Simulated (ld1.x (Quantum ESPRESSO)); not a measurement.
## Pseudopotential generation for Pu (Z = 94): RRKJ, PBE, scalar-relativistic.

ld1.x (Quantum ESPRESSO) 7.5 was run on this input:

```
&input
   title='Pu', zed=94., rel=1, dft='PBE', iswitch=3,
   config='[Rn] 5f6 6d0 7s1.5 7p0',
   nld=4, rlderiv=4.30, eminld=-6.0, emaxld=5.0, deld=0.02
 /
 &inputp
   pseudotype=2, tm=.false., lloc=0,
   nlcc=.true., new_core_ps=.true., rcore=0.95,
   file_pseudopw='Pu.UPF', file_wfcaegen='ae.wfc', file_wfcncgen='nc.wfc', file_beta='beta', file_chi='chi'
 /
4
6P  2  1   6.00   0.00  2.85  2.85  0.0
6D  3  2   0.00   0.00  3.95  3.95  0.0
5F  4  3   6.00   0.00  1.80  1.80  0.0
6S  1  0   2.00   0.00  1.45  1.45  0.0
 &test
   configts(1)='5f6 6s2 6p6 6d0 7s1.5 7p0'
 /
```

Command:

```bash
ld1.x < Pu.in > Pu.out
```

Resulting log (shortened: banner, matrices, multipoles, cross overlaps and the repeated all-electron block are left out):

```
Program LD1 v.7.5
     --------------------------- All-electron run ----------------------------

     Pu
     scalar relativistic calculation

     atomic number is 94.00
     dft =PBE   lsd =0 sic =0 latt =0  beta=0.20 tr2=1.0E-14
     Exchange-correlation= PBE
                           (   1   4   3   4   0   0   0)
     mesh =1293 r(mesh) = 100.15362 a.u. xmin = -7.00 dx = 0.01250
     1 Ry =  13.60569312 eV, c = 137.03599908

     n l     nl                  e(Ry)          e(Ha)          e(eV)
     1 0     1S 1( 2.00)     -8997.2137     -4498.6068   -122413.3279
     2 0     2S 1( 2.00)     -1696.2107      -848.1053    -23078.1218
     2 1     2P 1( 6.00)     -1396.9937      -698.4968    -19007.0670
     3 0     3S 1( 2.00)      -431.2996      -215.6498     -5868.1306
     3 1     3P 1( 6.00)      -348.7380      -174.3690     -4744.8220
     4 0     4S 1( 2.00)      -111.3583       -55.6791     -1515.1064
     4 1     4P 1( 6.00)       -84.4340       -42.2170     -1148.7828
     3 2     3D 1(10.00)      -279.8271      -139.9135     -3807.2410
     5 0     5S 1( 2.00)       -25.0087       -12.5044      -340.2608
     5 1     5P 1( 6.00)       -16.6040        -8.3020      -225.9095
     4 2     4D 1(10.00)       -58.2645       -29.1323      -792.7295
     6 0     6S 1( 2.00)        -3.8202        -1.9101       -51.9765
     5 2     5D 1(10.00)        -8.0032        -4.0016      -108.8893
     4 3     4F 1(14.00)       -30.8237       -15.4118      -419.3774
     6 1     6P 1( 6.00)        -1.8633        -0.9317       -25.3519
     5 3     5F 1( 6.00)        -0.3605        -0.1802        -4.9044
     6 2     6D 1( 0.00)        -0.2892        -0.1446        -3.9351
     7 0     7S 1( 1.50)        -0.4634        -0.2317        -6.3052
     7 1     7P 1( 0.00)        -0.2145        -0.1072        -2.9178

     final scf error:  4.9E-15 reached in  31 iterations

     Etot =  -59141.919684 Ry,  -29570.959842 Ha, -804666.809920 eV

     Ekin =   70328.339551 Ry,   35164.169776 Ha,  956865.805786 eV
     Encl = -150417.198041 Ry,  -75208.599020 Ha,-2046530.236961 eV
     Eh   =   21928.545456 Ry,   10964.272728 Ha,  298353.060112 eV
     Exc  =    -981.606651 Ry,    -490.803325 Ha,  -13355.438856 eV

     normalization and overlap integrals

     s(1S/1S) =  1.000000  <r> =   0.0132  <r2> =    0.0002  r(max) =   0.0078
     s(2S/2S) =  1.000000  <r> =   0.0554  <r2> =    0.0037  r(max) =   0.0465
     s(2P/2P) =  1.000000  <r> =   0.0520  <r2> =    0.0033  r(max) =   0.0400
     s(3S/3S) =  1.000000  <r> =   0.1430  <r2> =    0.0235  r(max) =   0.1329
     s(3P/3P) =  1.000000  <r> =   0.1479  <r2> =    0.0254  r(max) =   0.1362
     s(4S/4S) =  1.000000  <r> =   0.3091  <r2> =    0.1078  r(max) =   0.2957
     s(4P/4P) =  1.000000  <r> =   0.3340  <r2> =    0.1266  r(max) =   0.3148
     s(3D/3D) =  1.000000  <r> =   0.1347  <r2> =    0.0212  r(max) =   0.1115
     s(5S/5S) =  1.000000  <r> =   0.6390  <r2> =    0.4562  r(max) =   0.6106
     s(5P/5P) =  1.000000  <r> =   0.7210  <r2> =    0.5832  r(max) =   0.6748
     s(4D/4D) =  1.000000  <r> =   0.3462  <r2> =    0.1378  r(max) =   0.3188
     s(6S/6S) =  1.000000  <r> =   1.4164  <r2> =    2.2428  r(max) =   1.2927
     s(5D/5D) =  1.000000  <r> =   0.8434  <r2> =    0.8079  r(max) =   0.7647
     s(4F/4F) =  1.000000  <r> =   0.3404  <r2> =    0.1354  r(max) =   0.2744
     s(6P/6P) =  1.000000  <r> =   1.7761  <r2> =    3.5596  r(max) =   1.5593
     s(5F/5F) =  1.000000  <r> =   1.4258  <r2> =    2.6231  r(max) =   0.9942
     s(6D/6D) =  1.000000  <r> =   3.3119  <r2> =   13.1783  r(max) =   2.4150
     s(7S/7S) =  1.000000  <r> =   3.9330  <r2> =   17.4390  r(max) =   3.3845
     s(7P/7P) =  1.000000  <r> =   5.6183  <r2> =   35.6892  r(max) =   4.8028

     ------------------------ End of All-electron run ------------------------

     --------------------- Generating NC pseudopotential ---------------------

      Generating local pot.: lloc=0, matching radius rcloc =   1.4500

      Computing core charge for nlcc:

       r > 0.96 : true rho core
      Core charge pseudized with two Bessel functions
      Integrated core pseudo-charge :  32.04

      Wfc   6P  rcut= 2.877  Estimated cut-off energy=       22.40 Ry
      This function has    0 nodes for 0 < r <    2.877

      Wfc   6D  rcut= 3.982  Estimated cut-off energy=       14.78 Ry
      This function has    0 nodes for 0 < r <    3.982

      Wfc   5F  rcut= 1.789  Estimated cut-off energy=       92.73 Ry
      This function has    0 nodes for 0 < r <    1.789

     ------------------- End of pseudopotential generation -------------------

     Computing logarithmic derivative in   4.31879
     Message from routine compute phi:
     negative determinant

      ld=  -0.745998 f2ae  1.388938 faenor  0.638632
     Message from routine compute phi:
     negative determinant

      ld=  -0.106848 f2ae -0.167187 faenor  0.473340
     Computing logarithmic derivative in   4.31879
     Computing the partial wave expansion
       no projector for channel:   0
     R is outside the sphere for l=    1 j= 0.00
     R is outside the sphere for l=    2 j= 0.00
     R is outside the sphere for l=    3 j= 0.00

     ---------------------- Testing the pseudopotential ----------------------

     Pu
     scalar relativistic calculation

     atomic number is 94.00   valence charge is 16.00
     dft =PBE   lsd =0 sic =0 latt =0  beta=0.20 tr2=1.0E-14
     mesh =1293 r(mesh) = 100.15362 xmin = -7.00 dx = 0.01250

     n l     nl             e AE (Ry)        e PS (Ry)    De AE-PS (Ry)
     4 3     5F   1( 6.00)       -0.36047       -0.36047       -0.00000
     1 0     6S   1( 2.00)       -3.82020       -3.82024        0.00004
     2 1     6P   1( 6.00)       -1.86333       -1.86333       -0.00000
     3 2     6D   1( 0.00)       -0.28923       -0.28923        0.00000
     2 0     7S   1( 1.50)       -0.46342       -0.46791        0.00449
     3 1     7P   1( 0.00)       -0.21445       -0.21831        0.00386

     eps = 7.8E-17  iter =  4

     Etot =  -59141.919684 Ry,  -29570.959842 Ha, -804666.809920 eV
     Etotps =  -241.600948 Ry,    -120.800474 Ha,   -3287.148351 eV

     Ekin =      79.819481 Ry,      39.909741 Ha,    1085.999367 eV
     Encl =    -290.739534 Ry,    -145.369767 Ha,   -3955.712875 eV
     Ehrt =     124.960087 Ry,      62.480044 Ha,    1700.168598 eV
     Ecxc =    -120.611151 Ry,     -60.305575 Ha,   -1640.998307 eV
     (Ecc =     -98.142427 Ry,     -49.071213 Ha,   -1335.295743 eV)
     Epseu=     -35.029831 Ry,     -17.514916 Ha,    -476.605135 eV

     ---------------------- End of pseudopotential test ----------------------
```

ld1.x takes every shell without a wave as core, so the model core holds the 7s electrons as well and exchange and correlation see them twice. This cancels in the reference configuration, but the file is broken for other ones, and its errors say nothing about a proper core correction.

Generation and configuration tests took about 10 s on one core of a shared server CPU.

Transferability test of the new file with ld1.x, input:

```
&input
   title='Pu', zed=94., rel=1, dft='PBE', iswitch=2,
   config='[Rn] 5f6 6d0 7s1.5 7p0'
 /
 &test
   file_pseudo='Pu.UPF', nconf=8,
   configts(1)='5f6 6s2 6p6 6d0 7s1.5 7p0',
   configts(2)='5f6 6s2 6p6 6d0 7s2 7p0',
   configts(3)='5f6 6s2 6p6 6d0 7s1 7p0',
   configts(4)='5f6 6s2 6p6 6d0 7s0 7p0',
   configts(5)='5f6 6s2 6p6 6d1 7s0 7p0',
   configts(6)='5f6 6s2 6p6 6d0.5 7s1.5 7p0',
   configts(7)='5f6 6s2 6p6 6d0 7s1 7p1',
   configts(8)='5f5 6s2 6p6 6d0 7s2 7p0'
 /
```

```bash
ld1.x < Pu.test.in > Pu.test.out
```

Pseudopotential blocks of its output, shortened (energy terms left out):

```
     ---------------------- Testing the pseudopotential ----------------------

     n l     nl             e AE (Ry)        e PS (Ry)    De AE-PS (Ry)
     4 3     5F   1( 6.00)       -0.36047       -0.36047       -0.00000
     1 0     6S   1( 2.00)       -3.82020       -3.82024        0.00004
     2 1     6P   1( 6.00)       -1.86333       -1.86333       -0.00000
     3 2     6D   1( 0.00)       -0.28923       -0.28923        0.00000
     2 0     7S   1( 1.50)       -0.46342       -0.46791        0.00449
     3 1     7P   1( 0.00)       -0.21445       -0.21831        0.00386

     eps = 5.8E-15  iter = 20

     Etot =  -59141.919684 Ry,  -29570.959842 Ha, -804666.809921 eV
     Etotps =  -241.600949 Ry,    -120.800475 Ha,   -3287.148372 eV

     ---------------------- End of pseudopotential test ----------------------

          ---------------------- Testing the pseudopotential ----------------------

     n l     nl             e AE (Ry)        e PS (Ry)    De AE-PS (Ry)
     4 3     5F   1( 6.00)       -0.14494       -0.13985       -0.00508  !
     1 0     6S   1( 2.00)       -3.60249       -3.59777       -0.00472
     2 1     6P   1( 6.00)       -1.64495       -1.64076       -0.00419
     3 2     6D   1( 0.00)       -0.09671       -0.09058       -0.00613  !
     2 0     7S   1( 2.00)       -0.28310       -0.27955       -0.00355
     3 1     7P   1( 0.00)       -0.07073       -0.06633       -0.00440

     eps = 4.4E-15  iter = 16

     Etot =  -59142.105551 Ry,  -29571.052776 Ha, -804669.338779 eV
     Etotps =  -241.787174 Ry,    -120.893587 Ha,   -3289.682092 eV
     dEtot_ae =      -0.185868 Ry
     dEtot_ps =      -0.186225 Ry,   Delta E=       0.000357 Ry

     ---------------------- End of pseudopotential test ----------------------

          ---------------------- Testing the pseudopotential ----------------------

     n l     nl             e AE (Ry)        e PS (Ry)    De AE-PS (Ry)
     4 3     5F   1( 6.00)       -0.59616       -0.60153        0.00537  !
     1 0     6S   1( 2.00)       -4.05861       -4.06358        0.00497
     2 1     6P   1( 6.00)       -2.10159       -2.10602        0.00444
     3 2     6D   1( 0.00)       -0.50007       -0.50667        0.00660  !
     2 0     7S   1( 1.00)       -0.65609       -0.66983        0.01375  !
     3 1     7P   1( 0.00)       -0.37251       -0.38727        0.01476  !

     eps = 1.2E-15  iter = 12

     Etot =  -59141.640526 Ry,  -29570.820263 Ha, -804663.011794 eV
     Etotps =  -241.317010 Ry,    -120.658505 Ha,   -3283.285182 eV
     dEtot_ae =       0.279157 Ry
     dEtot_ps =       0.283939 Ry,   Delta E=      -0.004782 Ry

     ---------------------- End of pseudopotential test ----------------------

          ---------------------- Testing the pseudopotential ----------------------

     n l     nl             e AE (Ry)        e PS (Ry)    De AE-PS (Ry)
     4 3     5F   1( 6.00)       -1.11818       -1.13289        0.01471  !
     1 0     6S   1( 2.00)       -4.58732       -4.60052        0.01321  !
     2 1     6P   1( 6.00)       -2.62665       -2.63900        0.01235  !
     3 2     6D   1( 0.00)       -0.96608       -0.98383        0.01775  !
     2 0     7S   1( 0.00)       -1.07276       -1.10443        0.03167  !
     3 1     7P   1( 0.00)       -0.71379       -0.76113        0.04734  !

     eps = 3.6E-15  iter = 14

     Etot =  -59140.779090 Ry,  -29570.389545 Ha, -804651.291352 eV
     Etotps =  -240.432912 Ry,    -120.216456 Ha,   -3271.256421 eV
     dEtot_ae =       1.140594 Ry
     dEtot_ps =       1.168037 Ry,   Delta E=      -0.027443 Ry

     ---------------------- End of pseudopotential test ----------------------

          ---------------------- Testing the pseudopotential ----------------------

     n l     nl             e AE (Ry)        e PS (Ry)    De AE-PS (Ry)
     4 3     5F   1( 6.00)       -0.52139       -0.53619        0.01479  !
     1 0     6S   1( 2.00)       -3.97825       -3.99240        0.01415  !
     2 1     6P   1( 6.00)       -2.02688       -2.03935        0.01247  !
     3 2     6D   1( 1.00)       -0.45112       -0.46303        0.01191  !
     2 0     7S   1( 0.00)       -0.61837       -0.63659        0.01822  !
     3 1     7P   1( 0.00)       -0.34901       -0.36744        0.01843  !

     eps = 6.6E-15  iter = 13

     Etot =  -59141.478919 Ry,  -29570.739460 Ha, -804660.813015 eV
     Etotps =  -241.148477 Ry,    -120.574238 Ha,   -3280.992170 eV
     dEtot_ae =       0.440764 Ry
     dEtot_ps =       0.452473 Ry,   Delta E=      -0.011708 Ry

     ---------------------- End of pseudopotential test ----------------------

          ---------------------- Testing the pseudopotential ----------------------

     n l     nl             e AE (Ry)        e PS (Ry)    De AE-PS (Ry)
     4 3     5F   1( 6.00)       -0.12621       -0.12371       -0.00251
     1 0     6S   1( 2.00)       -3.58158       -3.57937       -0.00222
     2 1     6P   1( 6.00)       -1.62586       -1.62376       -0.00210
     3 2     6D   1( 0.50)       -0.08752       -0.08262       -0.00490
     2 0     7S   1( 1.50)       -0.27598       -0.27389       -0.00209
     3 1     7P   1( 0.00)       -0.06981       -0.06605       -0.00376

     eps = 2.0E-15  iter = 22

     Etot =  -59142.011879 Ry,  -29571.005940 Ha, -804668.064309 eV
     Etotps =  -241.692086 Ry,    -120.846043 Ha,   -3288.388357 eV
     dEtot_ae =      -0.092196 Ry
     dEtot_ps =      -0.091137 Ry,   Delta E=      -0.001059 Ry

     ---------------------- End of pseudopotential test ----------------------

          ---------------------- Testing the pseudopotential ----------------------

     n l     nl             e AE (Ry)        e PS (Ry)    De AE-PS (Ry)
     4 3     5F   1( 6.00)       -0.25574       -0.24846       -0.00728  !
     1 0     6S   1( 2.00)       -3.71717       -3.70979       -0.00738  !
     2 1     6P   1( 6.00)       -1.75943       -1.75225       -0.00718  !
     3 2     6D   1( 0.00)       -0.17975       -0.17304       -0.00671  !
     2 0     7S   1( 1.00)       -0.35228       -0.34974       -0.00254
     3 1     7P   1( 1.00)       -0.12280       -0.11492       -0.00788  !

     eps = 1.9E-15  iter = 20

     Etot =  -59141.884768 Ry,  -29570.942384 Ha, -804666.334875 eV
     Etotps =  -241.563080 Ry,    -120.781540 Ha,   -3286.633136 eV
     dEtot_ae =       0.034915 Ry
     dEtot_ps =       0.037869 Ry,   Delta E=      -0.002954 Ry

     ---------------------- End of pseudopotential test ----------------------

          ---------------------- Testing the pseudopotential ----------------------

     n l     nl             e AE (Ry)        e PS (Ry)    De AE-PS (Ry)
     4 3     5F   1( 5.00)       -0.93633       -0.92317       -0.01316  !
     1 0     6S   1( 2.00)       -4.38632       -4.37860       -0.00772  !
     2 1     6P   1( 6.00)       -2.36860       -2.37011        0.00151
     3 2     6D   1( 0.00)       -0.64313       -0.63434       -0.00879  !
     2 0     7S   1( 2.00)       -0.75164       -0.75684        0.00520  !
     3 1     7P   1( 0.00)       -0.42695       -0.43621        0.00926  !

     eps = 9.0E-15  iter = 21

     Etot =  -59141.579165 Ry,  -29570.789583 Ha, -804662.176932 eV
     Etotps =  -241.271781 Ry,    -120.635890 Ha,   -3282.669805 eV
     dEtot_ae =       0.340518 Ry
     dEtot_ps =       0.329169 Ry,   Delta E=       0.011350 Ry

     ---------------------- End of pseudopotential test ----------------------
```
